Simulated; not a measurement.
The same substitution along the group B, Al, Ga, In.

Calculated with an electronic-structure code (gas phase, PBE0-D4/def2-TZVP geometries, no zero-point term in ΔE). CCSD(T)/CBS is the MP2 limit (def2-TZVPP, def2-QZVPP) plus CCSD(T) − MP2 in def2-TZVPP, frozen cores. This one scheme is used for every species. DFT in def2-TZVPP. Elements past krypton have def2 core potentials. For Ga, In outer-core shells are correlated without core-valence functions, which leaves a few kJ/mol of doubt a bond. Scalar relativity is left out up to krypton. Each species was taken in one conformer, which may not be the lowest.

| reaction | CCSD(T)/CBS(def2) (eV) |
| --- | --- |
| `CBCF` + ethanol → `CCOCF` + `BC` | 0.37 |
| `[CH3][AlH][CH2]F` + ethanol → `CCOCF` + `[CH3][AlH2]` | ? |
| `[CH3][GaH][CH2]F` + ethanol → `CCOCF` + `[CH3][GaH2]` | 0.09 |
| `[CH3][InH][CH2]F` + ethanol → `CCOCF` + `[CH3][InH2]` | -0.03 |

Problem. Fill in the missing values. (An estimate is asked.)

Solution. Computed: `[CH3][AlH][CH2]F` + ethanol → `CCOCF` + `[CH3][AlH2]`: +0.08 eV.

Largest T1 diagnostic: 0.013, for `[CH3][InH2]`.

Wall-clock times of runs on species here: CCSD(T)/def2-QZVPP single point (2 runs), 6.5 s to 6.2 min each. They ran on 2 threads (processor not recorded), plus one NVIDIA H100 GPU for one of the runs. Some shared GPUs; development build.
